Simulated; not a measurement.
Reactions of `[SiH3][O][ZnH]`.

Program: an electronic-structure code. Geometries: PBE0-D4/def2-TZVP. ΔE: electronic, gas phase. CCSD(T)/CBS is the MP2 limit (def2-TZVPP, def2-QZVPP) plus CCSD(T) − MP2 in def2-TZVPP, frozen cores. This one scheme is used for every species, atoms too. DFT in def2-TZVPP. Open shells (•) are unrestricted, without spin–orbit coupling. Spin–orbit coupling would lower the free atoms: a little for O, Si. Bonds to Zn are less sure, by a few kJ/mol each and by 10 to 20 or more in all where they break to atoms, as the def2 sets lack core-valence functions. Scalar relativity is left out up to krypton. Each species was taken in one conformer, which may not be the lowest.

```json
{"reaction": "`[SiH3][O][ZnH]` + `CCC(C)F` → `F[SiH2][O][ZnH]` + `CCCC`", "CCSD(T)/CBS(def2) (kJ/mol)": "-225"}
{"reaction": "`[SiH3][O][ZnH]` + `O[SiH2]F` → `F[SiH2][O][ZnH]` + `O[SiH3]`", "CCSD(T)/CBS(def2) (kJ/mol)": "-7"}
{"reaction": "`[SiH3][O][ZnH]` + `CNC` → `C[N](C)[ZnH]` + `O[SiH3]`", "CCSD(T)/CBS(def2) (kJ/mol)": "67"}
{"reaction": "`[SiH3][O][ZnH]` + `N=CO` → `O/C=[N]/[ZnH]` + `O[SiH3]`", "CCSD(T)/CBS(def2) (kJ/mol)": "?"}
{"reaction": "`[SiH3][O][ZnH]` + `BCl` → `Cl[BH][ZnH]` + `O[SiH3]`", "CCSD(T)/CBS(def2) (kJ/mol)": "?"}
{"reaction": "`[SiH3][O][ZnH]` + `C[SiH2]O` → `C[SiH2][O][ZnH]` + `O[SiH3]`", "CCSD(T)/CBS(def2) (kJ/mol)": "0"}
{"reaction": "`[SiH3][O][ZnH]` + `CBC` → `C[B](C)[ZnH]` + `O[SiH3]`", "CCSD(T)/CBS(def2) (kJ/mol)": "?"}
{"reaction": "`[SiH3][O][ZnH]` → 4 H• + O• + Si• + Zn (atom)", "CCSD(T)/CBS(def2) (kJ/mol)": "1985"}
{"reaction": "`[SiH3][O][ZnH]` + `CCC[SiH2]S` → `CC[CH2][ZnH]` + `[SiH3]O[SiH2]S`", "CCSD(T)/CBS(def2) (kJ/mol)": "-12"}
```

(1) Fill in the missing values. (Best estimate.)

Largest T1 diagnostic: 0.017, for Zn (atom).

Results:

(1) Computed: `[SiH3][O][ZnH]` + `N=CO` → `O/C=[N]/[ZnH]` + `O[SiH3]`: +50.6 kJ/mol; `[SiH3][O][ZnH]` + `BCl` → `Cl[BH][ZnH]` + `O[SiH3]`: +101.3 kJ/mol; `[SiH3][O][ZnH]` + `CBC` → `C[B](C)[ZnH]` + `O[SiH3]`: +112.7 kJ/mol.

Wall-clock times of runs on species here (4 to 15 atoms): PBE0-D4/def2-TZVPP single point (19 runs), 0.55 to 4.6 s each on 2 to 4 threads, plus one NVIDIA H100 GPU for one of the runs; PBE0-D4/def2-TZVP vibrational analysis (17 runs), 3.1 s to 3.2 min each on 2 to 4 threads, plus one NVIDIA H100 GPU for one of the runs. They ran on various AMD EPYC, Arm Neoverse and Intel Xeon processors (where recorded). Some hosts and some GPUs were shared, so the times are rough. The program was a development build.
